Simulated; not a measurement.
The numbers below are computed, except where a source is named.
All-electron atom: Ra XLII in [Kr] 4d10 4f1.

Code: a radial shooting solver on a logarithmic mesh with Libxc functionals. Model: Dirac Kohn-Sham, BLYP, spin-unpolarised, spherical densities, finite nucleus; open shells fill j = l - 1/2 first; Fermi nuclear charge, rms radius 5.7211 fm.

Energy parts (eV):
total: -653772.77
kinetic: 787509.29
electron-nucleus: -1587956.53
Hartree: 156778.23
exchange-correlation: -10103.76

Orbitals (lengths in bohr, moments of r in powers of bohr; <r^-3> diverges for s and p1/2; r(90%) holds 90 % of the orbital's charge):
orbital  occ.  eigenvalue (eV)  r(90%)  <r^-3>  small-component weight
1s1/2       2        -105654.5  0.0269       -                1.15e-01
2s1/2       2        -20826.19  0.0954       -                2.68e-02
2p1/2       2        -20131.03  0.0829       -                2.70e-02
2p3/2       4        -17056.08  0.0957   30080                2.32e-02
3s1/2       2        -6462.942   0.230       -                9.25e-03
3p1/2       2        -6148.072   0.222       -                9.19e-03
3p3/2       4        -5438.886   0.245    7439                8.12e-03
3d3/2       4        -4931.467   0.220    1312                7.97e-03
3d5/2       6        -4784.304   0.227    1036                7.69e-03
4s1/2       2        -2727.143   0.461       -                3.75e-03
4p1/2       2        -2586.961   0.461       -                3.68e-03
4p3/2       4        -2373.678   0.499    2299                3.31e-03
4d3/2       4        -2150.538   0.495   396.1                3.15e-03
4d5/2       6        -2107.445   0.505   308.3                3.06e-03
4f5/2       1        -1836.169   0.475   81.59                2.77e-03
4f7/2       0        -1823.540   0.479   77.36                2.74e-03

The highest occupied level is 4f5/2 at -1836.2 eV. Summed over all electrons, <r^2> = 2.993 bohr^2, which gives a Langevin (diamagnetic) susceptibility term of -2.37 x 10^-6 cm^3/mol. The density falls to 0.001 e/bohr^3 at r = 0.98 bohr. For comparison, the ionisation energy in NIST's Atomic Spectra Database is 1880 eV (theoretical). In exact Kohn-Sham theory the highest level is minus the ionisation energy, but local and semilocal functionals leave it too shallow, through self-interaction and a potential that decays too fast; potentials with the right tail come closer.

Beside tabulated values, note that spin-unpolarised runs miss the spin-polarisation part of the exchange energy of open shells.

Timing: the calculation behind this took 0.1 s (wall time) on one thread (processor not recorded).
